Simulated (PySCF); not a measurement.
Isomers of C4H12NPSi2, mass 161.025 u with the commonest isotopes. Method: PBE0/pcSseg-1 in PySCF (dipole) on a GFN2-xTB geometry, gas phase. One conformer each, none proved a minimum here; rigid rotors.

Question: Order these by dipole moment, smallest first.
A. `[H]/[N:1]=[CH:2]\[CH:3]1[CH2:4][SiH2:5][PH:6][SiH2:7][CH2:8]1` with N1–C2–C3–C4 -119°, C2–C3–C4–Si5 168°, C3–C4–Si5–P6 56°, C4–Si5–P6–Si7 -36°, Si5–P6–Si7–C8 36°
B. `[CH2:1]=[C:2](/[CH:3]=[N:4]/[SiH2:5][PH2:6])[CH2:7][SiH3:8]` with C1–C2–C3–N4 179°, C3–N4–Si5–P6 107°, N4–Si5–P6–H 73° and 166°, C1–C2–C7–Si8 -100°
C. `[CH:1]#[C:2][CH2:3][NH:4][SiH2:5][PH:6][SiH2:7][CH3:8]` with C2–C3–N4–Si5 81°, C3–N4–Si5–P6 -174°, N4–Si5–P6–Si7 -171°, Si5–P6–Si7–C8 165°
D. `[NH2:1][Si@@H:2]([PH2:3])[C@@H:4]1[CH2:5][CH:6]=[CH:7][SiH2:8]1` with H–N1–Si2–P3 178° and 40°, N1–Si2–P3–H 148° and 55°, N1–Si2–C4–C5 -61°, Si2–C4–C5–C6 -140°, C4–C5–C6–C7 9°, C6–C7–Si8–C4 -6°, Si2–C4–Si8–C7 137°

Answer: C (0.65 D), A (0.79 D), B (1.68 D), D (2.07 D).

Question: Order these by out-of-plane moment Σ m c² = (Ia + Ib − Ic)/2, smallest first.
A. `[NH2:1][CH2:2][CH2:3][SiH2:4][C:5]#[C:6][SiH2:7][PH2:8]` with H–N1–C2–C3 -59° and 59°, N1–C2–C3–Si4 179°, C2–C3–Si4–C5 -178°, C6–Si7–P8–H -44° and 49°
B. `[H]/[N:1]=[CH:2]\[CH:3]1[CH2:4][SiH2:5][PH:6][SiH2:7][CH2:8]1` with N1–C2–C3–C4 -119°, C2–C3–C4–Si5 168°, C3–C4–Si5–P6 56°, C4–Si5–P6–Si7 -36°, Si5–P6–Si7–C8 36°
C. `[CH2:1]=[C:2](/[CH:3]=[N:4]/[SiH2:5][PH2:6])[CH2:7][SiH3:8]` with C1–C2–C3–N4 179°, C3–N4–Si5–P6 107°, N4–Si5–P6–H 73° and 166°, C1–C2–C7–Si8 -100°
D. `[NH2:1][Si@@H:2]([PH2:3])[C@@H:4]1[CH2:5][CH:6]=[CH:7][SiH2:8]1` with H–N1–Si2–P3 178° and 40°, N1–Si2–P3–H 148° and 55°, N1–Si2–C4–C5 -61°, Si2–C4–C5–C6 -140°, C4–C5–C6–C7 9°, C6–C7–Si8–C4 -6°, Si2–C4–Si8–C7 137°
E. `[CH:1]#[C:2][CH2:3][NH:4][SiH2:5][PH:6][SiH2:7][CH3:8]` with C2–C3–N4–Si5 81°, C3–N4–Si5–P6 -174°, N4–Si5–P6–Si7 -171°, Si5–P6–Si7–C8 165°

Answer: A (19.56 u·Å²), B (30.56 u·Å²), C (48.17 u·Å²), E (53.09 u·Å²), D (121.52 u·Å²).

Question: Order these by rotational constant B, largest first.
A. `[NH2:1][CH2:2][CH2:3][SiH2:4][C:5]#[C:6][SiH2:7][PH2:8]` with H–N1–C2–C3 -59° and 59°, N1–C2–C3–Si4 179°, C2–C3–Si4–C5 -178°, C6–Si7–P8–H -44° and 49°
B. `[CH2:1]=[C:2](/[CH:3]=[N:4]/[SiH2:5][PH2:6])[CH2:7][SiH3:8]` with C1–C2–C3–N4 179°, C3–N4–Si5–P6 107°, N4–Si5–P6–H 73° and 166°, C1–C2–C7–Si8 -100°
C. `[NH2:1][Si@@H:2]([PH2:3])[C@@H:4]1[CH2:5][CH:6]=[CH:7][SiH2:8]1` with H–N1–Si2–P3 178° and 40°, N1–Si2–P3–H 148° and 55°, N1–Si2–C4–C5 -61°, Si2–C4–C5–C6 -140°, C4–C5–C6–C7 9°, C6–C7–Si8–C4 -6°, Si2–C4–Si8–C7 137°
D. `[H]/[N:1]=[CH:2]\[CH:3]1[CH2:4][SiH2:5][PH:6][SiH2:7][CH2:8]1` with N1–C2–C3–C4 -119°, C2–C3–C4–Si5 168°, C3–C4–Si5–P6 56°, C4–Si5–P6–Si7 -36°, Si5–P6–Si7–C8 36°
E. `[CH:1]#[C:2][CH2:3][NH:4][SiH2:5][PH:6][SiH2:7][CH3:8]` with C2–C3–N4–Si5 81°, C3–N4–Si5–P6 -174°, N4–Si5–P6–Si7 -171°, Si5–P6–Si7–C8 165°

Answer: D (772.5 MHz), C (746.5 MHz), B (656.1 MHz), E (391.7 MHz), A (277.6 MHz).

```csv
SMILES,point group,Ia (u·Å²),Ib (u·Å²),Ic (u·Å²),κ,μa (D),μb (D),μc (D)
C=C(/C=N/[SiH2]P)C[SiH3],C1,307.94,770.23,981.83,-0.75,1.08,1.28,0.18
[H]/N=C\C1C[SiH2]P[SiH2]C1,Cs,262.34,654.23,855.46,-0.73,0.62,0.00,0.49
N[Si@@H](P)[C@@H]1CC=C[SiH2]1,C1,281.62,676.98,715.56,-0.93,0.30,2.02,0.28
NCC[SiH2]C#C[SiH2]P,C1,127.89,1820.72,1909.50,-0.99,0.50,0.63,0.02
C#CCN[SiH2]P[SiH2]C,C1,128.79,1290.19,1312.79,-1.00,0.25,0.51,0.31
```

Cost: 5 timed runs behind this (PBE0/pcSseg-1 NMR shielding; inputs of 20 atoms) took 42 to 83 s of wall time each (median 76 s), on one thread of Arm Neoverse N1 or Arm Neoverse V1. The hosts were shared with other jobs, which can slow a run.
